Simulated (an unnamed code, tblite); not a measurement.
Forces on MoCp2(NMe) (C₁₁H₁₃MoN) at its PBE-D4/def2-SVP geometry. The state is a singlet with charge 0.

In the def2 sets Mo takes a core potential; there is no spin–orbit coupling. The xTB rows come from tblite. The restricted singlet is unstable towards broken spin symmetry in Hartree–Fock (as tested in another run); at r2SCAN-D4/def2-TZVP this wasn't settled.

GFN1-xTB (tblite), largest force 0.79 eV/Å:

```xyz
26
positions Å, forces eV/Å
Mo   -0.056    0.093    0.102    0.029    0.129    0.107
C     1.758   -1.203   -1.024   -0.330    0.327   -0.033
C     2.254   -0.311   -0.008   -0.544    0.294   -0.427
C     1.977    1.022   -0.464   -0.140   -0.363   -0.179
C     1.216    0.952   -1.678    0.066   -0.454    0.577
C     1.130   -0.441   -2.030   -0.018   -0.055    0.464
H     1.815   -2.297   -0.988    0.183    0.454   -0.134
H     2.854   -0.596    0.863   -0.072    0.147   -0.441
H     2.249    1.944    0.064    0.080   -0.354   -0.316
H     0.885    1.795   -2.295    0.311   -0.313    0.165
H     0.615   -0.840   -2.912    0.416    0.173    0.238
C    -1.614   -1.556   -1.122    0.246    0.127    0.361
C    -2.267   -0.416   -0.520    0.553   -0.307    0.373
C    -2.096   -0.549    0.900    0.282   -0.192   -0.318
C    -1.220   -1.658    1.159   -0.063    0.416   -0.610
C    -0.985   -2.302   -0.114   -0.030    0.447   -0.073
H    -1.565   -1.759   -2.199   -0.206   -0.032    0.482
H    -2.918    0.299   -1.037    0.090   -0.393    0.241
H    -2.513    0.123    1.657   -0.038   -0.354   -0.238
H    -0.936   -2.053    2.141   -0.286    0.059   -0.366
H    -0.360   -3.190   -0.266   -0.448    0.256    0.092
N    -0.160    1.456    1.183    0.025    0.134    0.075
C    -0.043    2.618    1.975    0.038    0.653    0.439
H     0.902    3.175    1.753   -0.466   -0.380    0.032
H    -0.890    3.321    1.798    0.365   -0.434    0.037
H    -0.032    2.371    3.062   -0.043    0.016   -0.550
```

GFN2-xTB (tblite), largest force 0.72 eV/Å:

```
Mo -0.063 0.314 0.310
C -0.418 0.535 0.062
C -0.495 0.042 -0.472
C -0.371 -0.409 -0.067
C 0.005 -0.575 0.344
C -0.028 0.066 0.678
H 0.228 0.488 -0.152
H -0.103 0.169 -0.535
H 0.267 -0.252 -0.355
H 0.363 -0.389 0.203
H 0.468 0.196 0.237
C 0.319 0.305 0.567
C 0.562 -0.417 0.110
C 0.513 -0.046 -0.354
C 0.061 0.172 -0.692
C -0.035 0.717 0.010
H -0.248 -0.048 0.521
H 0.121 -0.482 0.282
H -0.274 -0.382 -0.111
H -0.336 0.067 -0.456
H -0.507 0.260 0.107
N 0.179 0.396 0.170
C -0.100 -0.023 0.030
H -0.430 -0.350 0.027
H 0.345 -0.379 0.031
H -0.023 0.026 -0.496
```

r2SCAN-D4/def2-TZVP (unnamed code), largest force 0.59 eV/Å:

```
Mo 0.004 0.211 0.186
C -0.029 0.047 -0.069
C 0.037 0.040 -0.094
C 0.067 0.011 -0.035
C 0.094 -0.032 0.006
C 0.049 -0.048 0.057
H -0.054 0.577 -0.004
H -0.337 0.157 -0.456
H -0.184 -0.500 -0.263
H 0.165 -0.449 0.342
H 0.249 0.211 0.479
C 0.064 -0.067 0.101
C -0.051 -0.069 0.041
C -0.069 -0.049 0.008
C -0.094 -0.018 -0.029
C -0.063 0.080 -0.094
H -0.005 0.121 0.565
H 0.354 -0.376 0.281
H 0.259 -0.338 -0.410
H -0.145 0.222 -0.523
H -0.309 0.482 0.078
N -0.005 -0.077 -0.062
C 0.045 0.411 0.263
H -0.425 -0.270 0.085
H 0.391 -0.360 0.059
H -0.009 0.079 -0.512
```

Wall-clock times with 26 atoms in the input: r2SCAN-D4/def2-TZVP single point in the unnamed code, 22 s on 6 threads, on Arm Neoverse V2. The hosts were shared, so the times are rough. The unnamed code was a development build.
